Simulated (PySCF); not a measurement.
Al(H)2(Cl)(NH3) (AlClH5N), SMILES N.[AlH2][Cl] (of its parts, which are bonded in the computed structure), neutral, multiplicity 1. Atoms are numbered in the order given.

```xyz
8

Al     0.8337     0.3999     0.0000
H      1.5301     0.7567     1.3818
H      1.5301     0.7567    -1.3818
Cl    -0.3165    -1.4158     0.0000
N     -0.7634     1.6731     0.0000
H     -1.3374     1.4952    -0.8198
H     -0.5003     2.6544     0.0000
H     -1.3374     1.4952     0.8198
```
Charge 0, spin multiplicity 1.

Coordinates come from a ωB97X-D3(BJ)/def2-TZVP optimisation.

Level of theory: PBE0/def2-TZVPD in PySCF.

Symmetry labels are those of the subgroup Cs that the program uses (full group Cs).

### Question
List the valence orbital energies around the gap with their symmetry. (Estimate from the structure and the level; the computed values follow.)

### Answer

```csv
orbital,symmetry,energy (eV)
HOMO−7,A',-15.72
HOMO−6,A",-15.64
HOMO−5,A',-12.92
HOMO−4,A',-10.29
HOMO−3,A',-8.95
HOMO−2,A",-8.80
HOMO−1,A',-8.38
HOMO,A",-7.58
LUMO,A',-0.80
LUMO+1,A',0.43
LUMO+2,A',0.86
LUMO+3,A",0.98
```
